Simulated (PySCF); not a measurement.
Cost against size for one kind of job: GIAO PBE0/pcSseg-1 NMR shielding, non-relativistic, gas phase (PySCF); work: shieldings, ring-centre shieldings, charges and field gradients. Hardware: an Arm Neoverse N1 with one thread, no GPU (shared host). Other jobs ran on the host; a repeat could differ by tens of per cent or more. Peak memory is the resident size of the whole Python process, interpreter and libraries included.

| species (SMILES) | atoms | electrons | basis functions | SCF cycles | wall time | peak memory |
| --- | --- | --- | --- | --- | --- | --- |
| NC[SiH]1C[SiH2]C1 | 17 | 64 | 171 | 12 | ? | ? |
| ClB[C@H]1CCC[CH2][AlH]1 | 19 | 76 | 205 | 12 | 72 s | 0.91 GiB |
| Cc1cccc(C(=O)Br)c1 | 17 | 98 | 229 | 14 | ? | ? |
| C=Cc1c(C)coc1C(=O)Br | 18 | 106 | 246 | 14 | ? | ? |
| Cc1ccc(C(=O)O)cc1Br | 18 | 106 | 246 | 13 | 94 s | 1.2 GiB |

Problem. Estimate the withheld figures.

Solution. `NC[SiH]1C[SiH2]C1`: 34 s, 0.83 GiB; `Cc1cccc(C(=O)Br)c1`: 95 s, 1.1 GiB; `C=Cc1c(C)coc1C(=O)Br`: 2.0 min, 1.2 GiB.

Problem. Which species took longest, and how many times the shortest run?

Solution. `C=Cc1c(C)coc1C(=O)Br`, at 2.0 min: about 3.5 times the shortest (34 s).
